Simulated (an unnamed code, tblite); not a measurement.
Isomers of Te9Pb8⁻ (doublet), found by a short tight-binding search and relaxed with PBE-D4/def2-SVP in the unnamed code.

In the def2 sets Pb, Te take a core potential; there is no spin–orbit coupling. The xTB rows come from tblite. Single mean-field runs in def2-SVP, def2-mTZVP are fitted with def2-universal-jkfit.

Other spin states weren't relaxed.

A:

```xyz
17

Pb   -0.691   -2.666    0.210
Pb    3.634    2.473   -2.654
Pb   -0.168    2.039    2.534
Pb   -3.988    1.026    1.509
Pb    3.654    0.387    0.767
Pb    1.758   -0.842   -4.300
Pb    0.250    0.958   -1.211
Pb   -3.239   -2.516    3.206
Te   -1.911    2.735    0.158
Te    2.488    3.077    0.109
Te    3.902   -0.560   -2.119
Te   -3.574   -1.712    0.284
Te   -0.670   -1.743   -2.832
Te   -2.354    0.384    3.980
Te    0.992    2.104   -4.077
Te    1.019   -0.679    1.832
Te   -1.102   -4.463    2.604
```

B:

```xyz
17

Pb   -2.595   -2.247    1.237
Pb    2.471    2.471   -2.312
Pb    0.926   -2.203    4.328
Pb   -0.350   -0.040   -0.910
Pb   -1.121    4.174   -2.383
Pb    2.249    0.109    1.291
Pb   -2.011    2.460    1.552
Pb    1.374   -3.195    0.330
Te   -3.566    0.860   -0.376
Te   -2.013    1.441   -3.053
Te    3.481   -2.187    2.792
Te    2.751   -0.414   -1.829
Te    0.538    3.332    0.015
Te   -1.261   -2.889   -1.378
Te   -0.811   -0.138    2.661
Te   -0.459   -4.190    2.578
Te    0.396    2.656   -4.542
```

C:

Cartesian coordinates in Å:
```
Pb -2.002 2.637 3.363
Pb -1.649 0.307 0.514
Pb 3.711 -1.449 -2.039
Pb 1.148 2.174 -1.935
Pb -2.492 3.802 -0.551
Pb -0.190 -1.485 -2.767
Pb 1.730 0.003 3.122
Pb 0.783 -3.248 0.519
Te 2.306 0.228 -4.061
Te -0.030 3.327 1.146
Te 1.672 -0.224 -0.032
Te -4.151 2.039 1.276
Te -2.013 -2.690 -0.405
Te 2.245 -2.909 3.172
Te -1.714 1.595 -2.574
Te -1.208 -0.281 3.608
Te 1.854 -3.826 -2.354
```

D:

```csv
atom,x (Å),y (Å),z (Å)
Pb1,-3.1098,-0.9856,-1.1012
Pb2,-2.9607,-1.0794,2.7069
Pb3,1.3750,0.9902,-3.1654
Pb4,-2.3993,2.4563,-2.4377
Pb5,1.1184,0.6235,0.3183
Pb6,-0.5573,4.0970,0.7004
Pb7,0.8791,-3.6909,1.0431
Pb8,3.6069,-1.2446,-1.9333
Te9,-0.7856,-1.4228,4.5248
Te10,-2.1283,-3.1698,0.6853
Te11,0.3266,3.7071,-2.2601
Te12,-2.4635,1.5123,0.5782
Te13,1.7521,3.0561,1.9828
Te14,1.5186,-1.2452,2.7275
Te15,-1.3627,-0.2190,-3.4551
Te16,1.1938,-2.8631,-1.7829
Te17,3.9967,-0.5221,0.8686
```

Question: Estimate which lies lowest at each level, and how far above it the others are (kcal/mol).

Answer: 
| level | A | B | C | D |
| --- | --- | --- | --- | --- |
| GFN1-xTB | 0.0 | 35.5 | 9.5 | 54.2 |
| GFN2-xTB | 0.0 | 32.4 | 12.1 | 45.8 |
| PBE-D4/def2-SVP | 2.2 | 11.3 | 0.0 | 34.3 |
| r2SCAN-D4/def2-SVP | 0.0 | 15.6 | 1.2 | 35.7 |
| r2SCAN-D4/def2-mTZVP | 0.0 | 14.9 | 0.5 | 35.8 |
| PBE0-D4/def2-SVP | 2.1 | 14.3 | 0.0 | 38.1 |
| ωB97X-V/def2-SVP | 0.8 | 20.7 | 0.0 | 42.3 |
Point groups (tolerance 0.1 Å): A not assigned, B not assigned, C not assigned, D not assigned. Lower isomers may exist.

Wall times with 17 atoms in the input: PBE-D4/def2-SVP single point in the unnamed code (4 runs), 8.5 to 14 s each on one NVIDIA H100 GPU, with 2 threads; r2SCAN-D4/def2-SVP single point in the unnamed code (4 runs), 9 to 14 s each on one NVIDIA H100 GPU, with 2 threads; PBE0-D4/def2-SVP single point in the unnamed code (4 runs), 10 to 17 s each on one NVIDIA H100 GPU, with 2 threads; r2SCAN-D4/def2-mTZVP single point in the unnamed code (4 runs), 15 to 17 s each on one NVIDIA H100 GPU, with 2 threads; wB97X-V/def2-SVP single point in the unnamed code (4 runs), 25 to 38 s each on one NVIDIA H100 GPU, with 2 threads. They ran on 2 threads of AMD EPYC 7R13, plus one NVIDIA H100 GPU. Each time covers all that its run computed. The hosts and some GPUs were shared with other jobs. The unnamed code was a development build.
